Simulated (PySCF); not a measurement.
Computed properties of In(OH)3(PH3) (H6InO3P), SMILES P.[OH][In]([OH])[OH] (of its parts, which are bonded in the computed structure), neutral, multiplicity 1

In(OH)3(PH3) (H₆InO₃P), SMILES P.[OH][In]([OH])[OH] (of its parts, which are bonded in the computed structure), neutral, multiplicity 1. Geometry optimised at PBE0-D3(BJ)/def2-SVP. The structure was generated by enumeration; whether it is a known compound was not checked. The def2 effective core potentials stand for the cores of In; spin–orbit coupling is left out. One conformer was computed; it need not be the lowest. All values are computed for the isolated molecule unless a solvent is named; none is compared with measurement here.

**Structure.** All 27 harmonic modes at PBE0-D3(BJ)/def2-SVP (PySCF) are real, so it is a minimum.

**Vibrations.** The strongest infrared lines (harmonic, unscaled, degenerate partners summed) lie at 237 cm⁻¹ (168 km/mol, H 81 %, O 11 %), 826 cm⁻¹ (104 km/mol, H 92 %), 602 cm⁻¹ (88 km/mol, O 83 %, In 16 %). The softest mode is at 57 cm⁻¹ and the zero-point energy is 41.0 kcal/mol.

**Electronic structure.** M06-2X/def2-TZVP (PySCF) places the frontier levels at -9.50 and -0.38 eV, a gap of 9.12 eV, and gives a dipole moment of 2.99 D and a mean polarisability of 70.0 bohr³. PBE/def2-TZVP (PySCF) at the same geometry gives -6.32 and -2.07 eV, so its gap is 4.87 eV narrower. An orbital gap is neither the optical nor the fundamental gap.

**Excitations.** TDA-ωB97X/def2-SVPD (PySCF) has S1 at 5.90 eV (210 nm, f = 0.006, weak); the most intense of the 10 singlets computed lies at 6.09 eV (f = 0.18). T1 (TDA) is at 5.45 eV, 0.45 eV under S1. TDA-PBE/def2-SVPD (PySCF) puts S1 at 4.39 eV. No vertical singlet excitation falls in the visible range (under 3.1 eV).
